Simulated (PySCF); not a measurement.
## [W(C4H4)(CO)3]+ at several levels of theory

Computed with PySCF 2.14.0 (density fitting, no spin-orbit coupling) at the geometry relaxed with r2SCAN:

```xyz
15
[W(C4H4)(CO)3]+ (quartet)
W     0.0081    0.0000   -0.1557
C     1.0175    0.0000    1.7876
C    -0.0312    1.0307    1.8608
C    -1.0390    0.0000    1.9623
C    -0.0312   -1.0307    1.8608
H     2.0936    0.0000    1.9704
H    -0.0351    2.1144    1.9978
H    -2.1248    0.0000    2.0926
H    -0.0351   -2.1144    1.9978
C     1.8600    0.0000   -1.0568
O     2.8960    0.0000   -1.5356
C    -0.8945    1.6601   -1.0162
O    -1.3949    2.5827   -1.4608
C    -0.8945   -1.6601   -1.0162
O    -1.3949   -2.5827   -1.4608
```

```json
{"level": "r2SCAN", "basis": "W def2-SVP with ECP60, C def2-SVP, H def2-SVP, O def2-SVP", "state": "quartet", "HOMO (eV)": "-10.68", "gap (eV)": "1.16", "charge on W1 (e)": "0.60", "dipole about the centre of mass (D)": "2.55", "largest force component (eV/Å)": "0.08"}
{"level": "BP86", "basis": "the same", "state": "quartet", "HOMO (eV)": "-10.46", "gap (eV)": "0.76", "charge on W1 (e)": "0.48", "dipole about the centre of mass (D)": "2.58", "largest force component (eV/Å)": "1.24"}
{"level": "TPSS", "basis": "the same", "state": "quartet", "HOMO (eV)": "-10.39", "gap (eV)": "0.91", "charge on W1 (e)": "0.55", "dipole about the centre of mass (D)": "2.60", "largest force component (eV/Å)": "0.91"}
{"level": "PBE", "basis": "the same", "state": "quartet", "HOMO (eV)": "-10.37", "gap (eV)": "0.76", "charge on W1 (e)": "0.45", "dipole about the centre of mass (D)": "2.49", "largest force component (eV/Å)": "1.16"}
```

HOMO and gap are taken over both spins. Charges are Mulliken's, which hang on the basis. The relaxation used the grid (50, 194), these runs (75, 302) or, all-electron (x2c bases, spin-free X2C Hamiltonian), (99, 590).

Question: What does BLYP with W def2-SVP with ECP60, C def2-SVP, H def2-SVP, O def2-SVP give here?

Answer: state quartet, HOMO (eV) -10.08, gap (eV) 0.63, charge on W1 (e) 0.45, dipole about the centre of mass (D) 2.60, largest force component (eV/Å) 1.37. Time: 40 s on 4 threads of Arm Neoverse V1, on a shared host, from an already converged density.

No frequency check is given that shows the relaxed geometry to be a minimum. Open shells may have lower solutions than the one found.
